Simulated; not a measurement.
A set of 12 reactions (substitution), with CCSD(T)/CBS values in kJ/mol:

| reaction | ΔE |
| --- | --- |
| `C[Si](C)(N)S` + `NC(F)S` → `CSC(N)F` + `C[SiH](N)S` | 39.7 |
| `BCB(C)Cl` + `[OH][Sn][Cl]` → `C[O][Sn][Cl]` + `BCBCl` | 98.5 |
| `BC(F)BC` + HCl → `BC(F)Cl` + `BC` | 70.6 |
| `PSC=[Se]` + HCl → `ClC=[Se]` + `PS` | 43.7 |
| `C[S][Mg][F]` + `[F][Ge][SH]` → `C[S][Ge][F]` + `[F][Mg][SH]` | -20.9 |
| `C[SiH](Cl)[SbH2]` + `[SH][Zn][SH]` → `C[S][Zn][SH]` + `Cl[SiH2][SbH2]` | 78.4 |
| `BC(O)(F)Cl` + HCl → `OC(F)(Cl)Cl` + BH₃ | 58.3 |
| `CBC[SiH2]C` + NH₃ → `CBCN` + `C[SiH3]` | 106.1 |
| `FC([SiH3])[TeH]` + HCl → `[SiH3]C(Cl)[TeH]` + H–F | -43.1 |
| `BO[SiH](C)F` + `BN[SiH2]O` → `BN[SiH2]OC` + `BO[SiH2]F` | 117.0 |
| `OC#CCO` + CH₃NH₂ → `CNCO` + `C#CO` | 10.3 |
| `CC(O)S` + `O[SiH3]` → `OC(S)O[SiH3]` + CH₄ | 12.8 |

Computed with an electronic-structure code on PBE0-D4/def2-TZVP structures; ΔE is electronic, products minus reactants. CBS: MP2 limit from def2 TZ/QZ plus the TZ coupled-cluster correction, frozen cores. This one scheme is used for every species. DFT in def2-TZVPP. B3LYP here is the variant with VWN-RPA as its local correlation; programs differ in this. def2 core potentials past Kr. For Ge, Mg, Sb, Se, Sn, Te outer-core shells are correlated without core-valence functions, which leaves a few kJ/mol of doubt a bond. Scalar relativity is left out up to krypton. One conformer a species, not always the lowest. Close contacts that the SMILES don't draw, and that count in the energies: Cl···B 2.15 Å in `BC(F)Cl`; O···B 1.81 Å in `BC(O)(F)Cl`.

Question: Give the mean, mean absolute and largest difference (level minus CCSD(T)/CBS, kJ/mol) for: r2SCAN-D4, B3LYP-D4, ωB97X-V, ωB97M-V, PBE, PBE0, B3LYP, MP2/def2-TZVPP, SCS-MP2/def2-TZVPP, CCSD/def2-TZVPP, HF/def2-QZVPP, MP2/def2-QZVPP, SCS-MP2/def2-QZVPP, CCSD/CBS(def2). (An estimate is asked.)

Answer: the program gave:
```
             level  mean  mean absolute  largest
         r2SCAN-D4   0.5            4.3     17.6
          B3LYP-D4  -2.0            5.6     15.6
           ωB97X-V  -2.0            4.8     16.8
           ωB97M-V   0.1            2.7     13.6
               PBE  -1.0            6.6     19.7
              PBE0  -0.2            4.0     14.6
             B3LYP  -2.4            7.7     25.2
    MP2/def2-TZVPP   0.7            2.9     -8.4
SCS-MP2/def2-TZVPP  -2.0            2.4     -6.4
   CCSD/def2-TZVPP   0.1            3.0      9.6
     HF/def2-QZVPP  -5.2           11.9    -29.2
    MP2/def2-QZVPP   0.8            3.5    -12.3
SCS-MP2/def2-QZVPP  -1.7            2.5     -5.0
    CCSD/CBS(def2)   0.3            1.8      5.5
```

The largest T1 diagnostic in the set is 0.017, for `C[O][Sn][Cl]` (customary mark 0.02).

CCSD(T)/CBS is a level of theory with its own doubt, and the functionals carry their triple-zeta basis error, so these figures describe this set and don't rank the functionals.

Wall times of runs on species here (2 to 16 atoms): PBE0-D4/def2-TZVPP single point (45 runs), 0.15 to 6 s each on 2 to 4 threads; r2SCAN-D4/def2-TZVPP single point (45 runs), 0.5 to 8.5 s each on 2 to 4 threads; wB97X-V/def2-TZVPP single point (45 runs), 0.4 to 14 s each on 2 to 4 threads; CCSD(T)/def2-QZVPP single point (11 runs), 0.75 s to 1.9 min each on 2 to 4 threads, plus one NVIDIA H100 GPU for one of the runs; PBE0-D4/def2-TZVP relaxation (45 runs), 0.65 s to 2.1 min each on 2 to 4 threads; PBE0-D4/def2-TZVP vibrational analysis (36 runs), 1.2 s to 3.2 min each on 2 to 4 threads. They ran on various AMD EPYC, Arm Neoverse and Intel Xeon processors (where recorded). Some hosts and some GPUs were shared, and the program was a development build.
